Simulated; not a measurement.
Correlation energies from several functionals, in hartree. Species: Yb [Xe] 4f14 6s2; Rf4+ [Rn] 5f14; Zn+ [Ar] 3d10 4s1; Bi [Hg] 6p3. Calculated with a radial shooting solver on a logarithmic mesh with Libxc functionals: non-relativistic Kohn-Sham, exchange-only B88, spin-polarised, spherical densities, point nucleus. Every spin shell is full or empty, so the densities are truly spherical. Functionals are evaluated on that one density, not self-consistently.

| functional | Yb | Rf4+ | Zn+ | Bi |
|---|---|---|---|---|
| PW92 | -7.1073 | -11.042 | -2.6056 | -8.6250 |
| VWN5 | -7.1369 | -11.085 | -2.6182 | -8.6602 |
| Wigner | -3.7641 | -5.4701 | -1.5230 | -4.4144 |
| Chachiyo | -7.0254 | -10.935 | -2.5656 | -8.5306 |
| LYP | -3.7345 | -5.6488 | -1.3961 | -4.4747 |
| OP (B88) | -3.6456 | -5.5854 | -1.3476 | -4.3834 |
| TPSS | -4.1251 | -6.6483 | -1.3760 | -5.0838 |
| revTPSS | -4.1653 | -6.6913 | -1.3974 | -5.1275 |
| SCAN | -4.1954 | -6.7076 | -1.3904 | -5.1205 |

Time and hardware: 4 timed runs behind this needed 0.2 to 0.36 s of wall time each, on one thread (processor not recorded).
